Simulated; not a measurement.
Species: Fr XLVIII. Configuration: [Kr] 4d4 (the NIST ground configuration). Calculated with a radial shooting solver on a logarithmic mesh with Libxc functionals: scalar-relativistic Kohn-Sham, r2SCAN, spin-polarised, spherical densities, finite nucleus; open shells are filled with parallel spins first (spin-orbit coupling, left out, can overturn this in heavy ions); meta-GGA in the generalised Kohn-Sham scheme; Fermi nuclear charge, rms radius 5.6951 fm.

Radial electron density D(r) = 4 pi r^2 rho(r):

| r (bohr) | D(r) (e/bohr) | spin D(r) |
|---|---|---|
| 0.00169 | 33.04 | -0.000414 |
| 0.002148 | 44.17 | -0.000545 |
| 0.002731 | 57.74 | -0.000698 |
| 0.003472 | 73.41 | -0.000862 |
| 0.004413 | 90.10 | -0.00101 |
| 0.00561 | 105.9 | -0.00109 |
| 0.007132 | 118.0 | -0.000964 |
| 0.009067 | 123.6 | -0.000219 |
| 0.01143 | 121.7 | 0.00234 |
| 0.01454 | 114.6 | 0.0111 |
| 0.01848 | 109.5 | 0.0389 |
| 0.02349 | 115.7 | 0.122 |
| 0.02986 | 136.3 | 0.349 |
| 0.03796 | 160.2 | 0.899 |
| 0.04826 | 166.3 | 2.03 |
| 0.06135 | 147.2 | 3.87 |
| 0.07737 | 128.0 | 5.82 |
| 0.09836 | 136.2 | 6.40 |
| 0.125 | 152.2 | 3.88 |
| 0.159 | 126.4 | 0.263 |
| 0.2021 | 74.50 | 2.00 |
| 0.2569 | 55.29 | 10.7 |
| 0.3266 | 54.77 | 15.9 |
| 0.4151 | 32.70 | 10.6 |
| 0.5236 | 9.313 | 3.34 |
| 0.6656 | 1.006 | 0.416 |
| 0.8461 | 0.03545 | 0.0174 |
| 1.076 | 0.0003186 | 0.000189 |

D(r) has 4 maxima, at r = 0.00959, 0.0453, 0.125, 0.297 bohr, and minima at 0.0188, 0.0818, 0.257 bohr, inside which lie 1.85, 10.90, 29.41 electrons.

The calculation behind this took 0.16 s on one thread (processor not recorded).
